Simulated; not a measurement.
These are the eigenvalues of the occupied orbitals of an atom or ion with whole-number occupations (eV). Calculated with a radial shooting solver on a logarithmic mesh with Libxc functionals: scalar-relativistic Kohn-Sham, r2SCAN, spin-unpolarised, spherical densities, finite nucleus; meta-GGA in the generalised Kohn-Sham scheme; Fermi nuclear charge, rms radius of each element as measured or else 0.836 A^(1/3) + 0.57 fm.

| orbital | eigenvalue |
|---|---|
| 1s | -174359.5 |
| 2s | -34953.96 |
| 2p | -26941.40 |
| 3s | -9327.822 |
| 3p | -7172.565 |
| 3d | -5755.995 |
| 4s | -2654.352 |
| 4p | -1954.373 |
| 4d | -1412.277 |
| 4f | -894.3208 |
| 5s | -702.2345 |
| 5p | -473.8332 |
| 5d | -279.9551 |
| 6s | -163.5800 |
| 6p | -104.4079 |
| 5f | -101.2179 |
| 6d | -56.5161 |

Which element is it, and in what charge state? The configuration may be excited.

Answer. Z = 108, hassium, charge +5: Hs5+ in [Rn] 5f14 6d3. The list shows which subshells hold electrons but not how many an open one holds; the 1s level, -6407.6 hartree, gives Z - s = 113.2 by -(Z - s)^2/2, which with screening and relativity narrows Z to a few neighbours, and the depths of the outer levels then fix element, charge and occupations together.

Run time: the run behind this needed 0.18 s of wall time on one thread of AMD EPYC 7R43. The host was shared with other jobs.
